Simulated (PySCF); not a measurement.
## Astatine: a sound run and one with changed settings

Sound run: At [Xe] 4f14 5d10 6s2 6p5, At⁺ [Xe] 4f14 5d10 6s2 6p4. All numbers are calculated (PySCF 2.14, a scalar-relativistic core potential, in cc-pVTZ-PP with ECP60MDF (5s4p3d1f, 39 functions)). In the sound run the correlated levels freeze 5s2 5p6 5d10 outside the core potential. The sound run starts from symmetry-adapted Hartree-Fock orbitals and uses a fine grid where one is needed.

Changed run: initial guess atom, at most 50 SCF cycles.

| species | method | sound run (hartree) | changed run (hartree) | converged |
| --- | --- | --- | --- | --- |
| At | UHF | -261.36006 | -261.36006 | yes |
| At | LDA | -262.15302 | -262.15302 | yes |
| At | CCSD(T) | -261.47746 | -261.47746 | yes |
| At⁺ | PBE0 | -262.11046 | -262.11046 | yes |
| At⁺ | MP2 | -261.10179 | -261.10179 | yes |

Here the plain start reaches the same solutions.

Cost: 20 of the runs behind this (PySCF) took 0.01 to 1.1 s of wall time each (median 0.42 s), on one thread of Arm Neoverse V1. The hosts were shared with other jobs, which can slow a run. Work shared with other runs, such as the integrals, isn't counted.
